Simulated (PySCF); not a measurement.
CuH, SMILES [CuH] (connectivity only; charge and spin as stated), neutral, multiplicity 1. Heavy atoms are numbered as in [CuH:1]. Hydrogens are named by the atom that carries them.

Geometry: PBE0-D3(BJ)/def2-TZVPD. The multiplicity is an assumed one; other spin states were not compared.

Calculation: HF/def2-TZVPD (PySCF).

Mulliken values depend strongly on the basis, most of all with diffuse functions as here. ESP charges are fitted to the potential on shells at 1.4 to 2.0 van der Waals radii. Atomic charges (e), one atom of each kind:

```json
[
 {"atom": "Cu1 (CuH)", "IAO": "0.38", "Mulliken": "0.17", "ESP fit": "0.54", "meta-Löwdin": "0.33"},
 {"atom": "H on Cu1", "IAO": "-0.38", "Mulliken": "-0.17", "ESP fit": "-0.54", "meta-Löwdin": "-0.33"}
]
```
